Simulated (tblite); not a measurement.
C7H10F2O2.
SMILES with atom numbers: `[F:1][CH:2]([F:3])[O:4][C@@:5]12[CH2:6][CH2:7][CH2:8][CH2:9][C@@H:10]1[O:11]2` (hydrogens: H12 on C2; H13, H14 on C6; H15, H16 on C7; H17, H18 on C8; H19, H20 on C9; H21 on C10)

Computed with GFN2-xTB (tblite), gas phase: L-BFGS steps from a force-field or distance-geometry start until the largest atomic force falls under 0.01 eV/Å.

Step 2: E = -1025.8364 eV
```
atom  x, y, z in Å  |  force x, y, z in eV/Å
F1      2.9557    0.7467   -1.4965    0.146   0.114   0.044
C2      3.0370    0.4020   -0.1819   -0.305   0.262   0.119
F3      4.2509   -0.1402   -0.0186   -0.287  -0.122   0.027
O4      2.0720   -0.5005    0.1283   -0.294  -0.068   0.152
C5      0.7293   -0.0091    0.1606   -0.082   0.031  -0.127
C6      0.0370    0.0283   -1.1934   -0.063  -0.059   0.036
C7     -1.4691    0.2869   -1.0620    0.019  -0.063   0.026
C8     -2.0959   -0.6233   -0.0086   -0.019  -0.019  -0.025
C9     -1.5595   -0.3104    1.3861    0.005  -0.046  -0.099
C10    -0.0463   -0.2194    1.3967   -0.141  -0.049   0.006
O11     0.4843    1.0372    1.0343    0.452  -0.012   0.131
H12     2.9854    1.3306    0.4308   -0.027  -0.102  -0.237
H13     0.1959   -0.9344   -1.6800    0.090  -0.075   0.051
H14     0.4870    0.7993   -1.8217    0.058   0.003   0.061
H15    -1.9405    0.1083   -2.0329    0.079   0.008   0.079
H16    -1.6486    1.3284   -0.7959    0.055   0.040   0.079
H17    -1.8835   -1.6655   -0.2495    0.075  -0.028  -0.047
H18    -3.1769   -0.5019   -0.0058   -0.110   0.040  -0.037
H19    -1.8820   -1.0752    2.0905    0.022  -0.084   0.011
H20    -1.9538    0.6443    1.7424    0.024   0.030  -0.089
H21     0.4126   -0.7152    2.2493    0.304   0.198  -0.161
```

Step 3: E = -1025.8591 eV
```
atom  x, y, z in Å  |  force x, y, z in eV/Å
F1      2.9614    0.7513   -1.4952    0.035   0.065   0.080
C2      3.0259    0.4019   -0.1754   -0.128   0.215  -0.199
F3      4.2374   -0.1415   -0.0187   -0.168  -0.206   0.105
O4      2.0638   -0.4953    0.1329   -0.208  -0.293   0.064
C5      0.7261   -0.0080    0.1572   -0.099   0.005   0.104
C6      0.0359    0.0267   -1.1927   -0.048  -0.015  -0.040
C7     -1.4697    0.2858   -1.0598    0.050  -0.001   0.001
C8     -2.0987   -0.6250   -0.0107    0.026  -0.007   0.010
C9     -1.5628   -0.3121    1.3826    0.084  -0.001   0.045
C10    -0.0498   -0.2199    1.3971    0.063   0.056  -0.157
O11     0.5022    1.0336    1.0379    0.135   0.036   0.126
H12     2.9846    1.3273    0.4225   -0.085   0.144  -0.025
H13     0.1992   -0.9375   -1.6784    0.066  -0.029   0.068
H14     0.4889    0.7992   -1.8194    0.023  -0.029   0.056
H15    -1.9376    0.1084   -2.0301    0.035   0.010   0.016
H16    -1.6464    1.3291   -0.7935    0.053  -0.001   0.073
H17    -1.8808   -1.6657   -0.2508    0.040  -0.045  -0.057
H18    -3.1788   -0.5004   -0.0068   -0.118   0.013  -0.049
H19    -1.8809   -1.0781    2.0908    0.023  -0.029  -0.032
H20    -1.9522    0.6447    1.7391   -0.017   0.015  -0.084
H21     0.4235   -0.7077    2.2434    0.239   0.096  -0.105
```

Step 4: E = -1025.8706 eV
```
atom  x, y, z in Å  |  force x, y, z in eV/Å
F1      2.9652    0.7553   -1.4930   -0.049   0.036   0.030
C2      3.0172    0.4038   -0.1752   -0.051   0.071  -0.196
F3      4.2260   -0.1456   -0.0168   -0.120  -0.213   0.131
O4      2.0559   -0.4965    0.1364   -0.067  -0.246  -0.051
C5      0.7227   -0.0075    0.1564   -0.050   0.003   0.153
C6      0.0346    0.0256   -1.1929   -0.011   0.007  -0.025
C7     -1.4692    0.2855   -1.0584    0.033   0.017  -0.012
C8     -2.1002   -0.6263   -0.0118    0.031   0.000   0.028
C9     -1.5635   -0.3129    1.3814    0.099   0.018   0.077
C10    -0.0507   -0.2196    1.3955    0.139   0.101  -0.125
O11     0.5149    1.0326    1.0423   -0.062   0.040   0.071
H12     2.9825    1.3285    0.4175   -0.126   0.204   0.060
H13     0.2023   -0.9399   -1.6763    0.046  -0.002   0.073
H14     0.4904    0.7986   -1.8169    0.009  -0.031   0.034
H15    -1.9354    0.1087   -2.0282    0.004   0.016  -0.021
H16    -1.6442    1.3293   -0.7909    0.050  -0.018   0.067
H17    -1.8785   -1.6665   -0.2525    0.011  -0.031  -0.053
H18    -3.1817   -0.4993   -0.0083   -0.061  -0.011  -0.049
H19    -1.8798   -1.0802    2.0904    0.029   0.006  -0.045
H20    -1.9515    0.6451    1.7356   -0.035   0.008  -0.068
H21     0.4340   -0.7015    2.2377    0.179   0.024  -0.077
```

Q: Estimate the geometry and energy of step 5. (The exact step hangs on the optimiser's Hessian estimate; all steps are aligned on step 4, rigid shifts and turns removed.)

A: E = -1025.8792 eV, largest force 0.231 eV/Å
```
atom  x, y, z in Å  |  force x, y, z in eV/Å
F1      2.9672    0.7592   -1.4911   -0.104   0.009  -0.036
C2      3.0089    0.4054   -0.1776    0.004  -0.034  -0.050
F3      4.2140   -0.1527   -0.0129   -0.095  -0.171   0.123
O4      2.0489   -0.5008    0.1379    0.040  -0.091  -0.148
C5      0.7197   -0.0072    0.1572    0.027   0.010   0.089
C6      0.0336    0.0249   -1.1929    0.026   0.017   0.021
C7     -1.4685    0.2854   -1.0575    0.005   0.014  -0.010
C8     -2.1012   -0.6274   -0.0121    0.034   0.000   0.025
C9     -1.5622   -0.3131    1.3815    0.079   0.026   0.049
C10    -0.0494   -0.2181    1.3936    0.116   0.090  -0.002
O11     0.5242    1.0329    1.0471   -0.168   0.047  -0.011
H12     2.9783    1.3330    0.4145   -0.150   0.126   0.059
H13     0.2057   -0.9419   -1.6731    0.027   0.015   0.072
H14     0.4919    0.7976   -1.8144    0.005  -0.020   0.007
H15    -1.9335    0.1092   -2.0271   -0.018   0.025  -0.042
H16    -1.6414    1.3291   -0.7874    0.044  -0.023   0.056
H17    -1.8764   -1.6676   -0.2549   -0.016  -0.001  -0.038
H18    -3.1848   -0.4987   -0.0104    0.020  -0.032  -0.037
H19    -1.8783   -1.0819    2.0892    0.040   0.027  -0.036
H20    -1.9515    0.6456    1.7316   -0.037   0.002  -0.044
H21     0.4458   -0.6959    2.2312    0.123  -0.036  -0.047
```

The energy changes by -0.0086 eV. The first-order estimate −F·Δx gives -0.0125 eV and the mean of the old and new forces, exact on a quadratic surface, -0.0086 eV. The step makes an angle of 50° with the force vector and moves no atom by more than 0.015 Å.

What follows is the cost of the whole relaxation. Time: 0.71 s wall. Hardware: one thread of an Intel Xeon Platinum 8259CL at 2.50 GHz, no GPU, shared host with 96 logical CPUs at a one-minute load of 6.0.
